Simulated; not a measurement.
Se+, configuration [Ar] 3d10 4s2 4p2 4f1 (not the ground configuration). Calculated with a radial shooting solver on a logarithmic mesh with Libxc functionals: scalar-relativistic Kohn-Sham, PBE, spin-polarised, spherical densities, point nucleus; open shells are filled with parallel spins first.

X-ray form factor f0, the Fourier transform of the density (f0(0) = 33):

| sin(theta)/lambda (1/angstrom) | f0 (electrons) |
|---|---|
| 0.05 | 31.765 |
| 0.1 | 30.344 |
| 0.15 | 28.743 |
| 0.2 | 26.906 |
| 0.25 | 25.090 |
| 0.3 | 23.383 |
| 0.4 | 20.332 |
| 0.5 | 17.639 |
| 0.6 | 15.229 |
| 0.8 | 11.362 |
| 1 | 8.826 |
| 1.25 | 7.043 |
| 1.5 | 6.062 |
| 2 | 4.769 |

The calculation behind this took 0.23 s (wall time) on one thread (processor not recorded).
